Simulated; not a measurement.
Mo(C6H5F)(CO)3 (C9H5FMoO3), relaxed as a singlet with RKS PBE-D4/def2-SVP, starting from the GFN2-xTB geometry. Force threshold 0.03 eV/Å.

In the def2 sets Mo takes a core potential; there is no spin–orbit coupling. The relaxation made no stability test and no search for a lower SCF solution.

Start:

```xyz
19

Mo    0.426    0.332    0.476
C    -0.146   -1.708   -0.465
F     0.330   -2.938   -0.219
C    -1.284   -1.277    0.250
C    -1.820   -0.022   -0.059
C    -1.269    0.761   -1.100
C    -0.139    0.306   -1.789
C     0.423   -0.958   -1.498
H    -1.748   -1.944    0.968
H    -2.729    0.307    0.435
H    -1.754    1.686   -1.394
H     0.253    0.877   -2.625
H     1.227   -1.377   -2.092
C     1.528   -0.507    1.826
O     2.156   -1.055    2.603
C     0.005    1.601    1.871
O    -0.302    2.349    2.677
C     1.969    1.456    0.185
O     2.874    2.111   -0.048
```

Problem. Estimate the energy that the relaxation releases and the steps that it takes.

Solution. 0.35 eV, in 10 steps; 19 s on 2 threads of AMD EPYC 7R13 on a shared host and a share (18 GiB) of an NVIDIA H100 80GB HBM3. No frequencies were taken in this run, so the end may be a saddle point.

Problem. Does the start keep its bonding?

Solution. By distances, no bond broke or formed. The bond that changes most is Mo1–C2, from 2.32 to 2.36 Å (atoms count from 1).

Problem. Predict the relaxed structure.

Solution. 
```tsv
atom	x (Å)	y (Å)	z (Å)
Mo1	0.414	0.334	0.461
C2	-0.228	-1.764	-0.414
F3	0.219	-2.978	-0.074
C4	-1.360	-1.236	0.268
C5	-1.829	0.061	-0.110
C6	-1.226	0.775	-1.189
C7	-0.064	0.233	-1.817
C8	0.429	-1.062	-1.463
H9	-1.835	-1.819	1.068
H10	-2.688	0.495	0.421
H11	-1.605	1.763	-1.481
H12	0.443	0.801	-2.610
H13	1.296	-1.513	-1.961
C14	1.666	-0.596	1.673
O15	2.391	-1.187	2.371
C16	-0.103	1.471	1.989
O17	-0.442	2.145	2.881
C18	1.843	1.648	0.113
O19	2.679	2.429	-0.127
```
Bond lengths: 9 × C–Mo 1.97 to 2.38 Å; 6 × C–C 1.42 to 1.43 Å; 3 × C–O 1.17 Å; 1 × C–F 1.34 Å; 5 × C–H 1.10 Å.
